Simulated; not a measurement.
Results of a calculation; reference values are marked as such.
Species: Po+. Configuration: [Hg] 6p3 (the NIST ground configuration). Code: a radial shooting solver on a logarithmic mesh with Libxc functionals. Model: Dirac Kohn-Sham, BLYP, spin-unpolarised, spherical densities, finite nucleus; open shells fill j = l - 1/2 first; Fermi nuclear charge, rms radius 5.5628 fm.

Normalised radial functions P(r) = r R(r) (large component), r in bohr:

```
   r/bohr * 6s1/2, o 6p3/2 (the largest magnitude, 0.818, reaches the edge; | marks zero, & curves that meet)
 0.001749                             o *
 0.002036                             o *
 0.002371                             o *
  0.00276                             o *
 0.003213                             o  *
  0.00374                             o  *
 0.004354                             o  *
 0.005069                             o  *
 0.005901                             o  *
  0.00687                             |o *
 0.007998                             |o *
 0.009311                             |o *
  0.01093                             |o*
  0.01272                             | &
  0.01481                             |*o
  0.01724                             * o
  0.02007                            *|  o
  0.02336                           * |  o
   0.0272                          *  |  o
  0.03166                         *   |  o
  0.03686                         *   |  o
  0.04291                        *    |  o
  0.04996                         *   |  o
  0.05816                          *  | o
  0.06771                            *o
  0.07945                            o|*
   0.0925                          o  |   *
   0.1077                         o   |     *
   0.1254                        o    |      *
   0.1459                         o   |     *
   0.1699                          o  |  *
   0.1978                           * o
   0.2303                       *     |  o
   0.2681                    *        |     o
   0.3121                    *        |      o
   0.3633                       *     |     o
   0.4229                             *  o
   0.4923                           o |      *
   0.5778                      o      |            *
   0.6726                   o         |             *
    0.783                  o          |          *
   0.9116                     o       |  *
    1.061                      *   o  |
    1.235             *               |   o
    1.438      *                      |          o
    1.674  *                          |                o
    1.949  *                          |                    o
    2.269      *                      |                      o
    2.642           *                 |                     o
    3.075                *            |                  o
    3.609                     *       |              o
    4.201                         *   |          o
    4.891                           * |      o
    5.694                            *|   o
    6.629                             * o
    7.717                             *o
    8.984                             &
```

6s1/2: eigenvalue -24.197 eV, 5 radial nodes at r = 0.0180, 0.0728, 0.187, 0.420, 0.958 bohr, <r> = 2.03 bohr, 90 % of the charge inside 2.94 bohr. 6p3/2: eigenvalue -11.735 eV, 4 radial nodes at r = 0.0697, 0.198, 0.466, 1.14 bohr, <r> = 2.76 bohr, 90 % of the charge inside 4.08 bohr.

Timing: the run behind this took 0.23 s (wall time) on one thread (processor not recorded).
